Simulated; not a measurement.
Computed with an electronic-structure code on PBE0-D4/def2-TZVP structures; ΔE is electronic, products minus reactants. CCSD(T)/CBS adds triple-zeta CCSD(T) − MP2 to the extrapolated MP2 energy (def2 sets, frozen cores). This one scheme is used for every species. DFT in def2-TZVPP. B3LYP here is the variant with VWN-RPA as its local correlation; programs differ in this.

`Cl[Si]1(Cl)CC1` + CH₄ → `C[Si]1(Cl)CC1` + HCl  (formal exchange of groups at the Si–Cl bond)

```tsv
level	ΔE (kJ/mol)	difference from CCSD(T)/CBS
PBE-D4	87.8	-0.5
r2SCAN-D4	92.5	4.2
PBE0-D4	87.8	-0.5
B3LYP-D4	91.2	2.9
ωB97X-V	88.4	0.1
ωB97M-V	88.7	0.4
B2PLYP	91.5	3.2
PBE	88.2	-0.1
r2SCAN	92.9	4.6
PBE0	88.2	-0.1
B3LYP	91.5	3.2
HF/def2-TZVPP	95.1	6.8
MP2/def2-TZVPP	90.1	1.8
SCS-MP2/def2-TZVPP	90.2	1.9
CCSD/def2-TZVPP	85.3	-3.0
CCSD(T)/def2-TZVPP	85.5	-2.8
HF/def2-QZVPP	95.0	6.7
MP2/def2-QZVPP	91.7	3.4
SCS-MP2/def2-QZVPP	91.7	3.4
HF/CBS(def2)	95.0	6.7
MP2/CBS(def2)	92.9	4.6
CCSD/CBS(def2)	88.1	-0.2
CCSD(T)/CBS	88.3	0
```

Largest T1 diagnostic among the species: 0.009.

In def2-TZVPP, CCSD(T) changes the Hartree–Fock value by −9.6 kJ/mol (the triples alone add +0.2 kJ/mol) and MP2 changes it by −5.0 kJ/mol.

CCSD(T)/CBS has its own doubt, a few kJ/mol and more with outer-core shells, so smaller differences from it don't rank the levels.

Wall-clock times of runs on species here (2 to 12 atoms): B97M-V/def2-TZVPP single point (3 runs), 0.7 to 11 s each; CCSD(T)/def2-TZVPP single point (4 runs), 0.25 s to 2.6 min each. They ran on 2 to 4 threads of Arm Neoverse V1 or Arm Neoverse V2 (where recorded). Some hosts were shared, so the times are rough. The program was a development build.
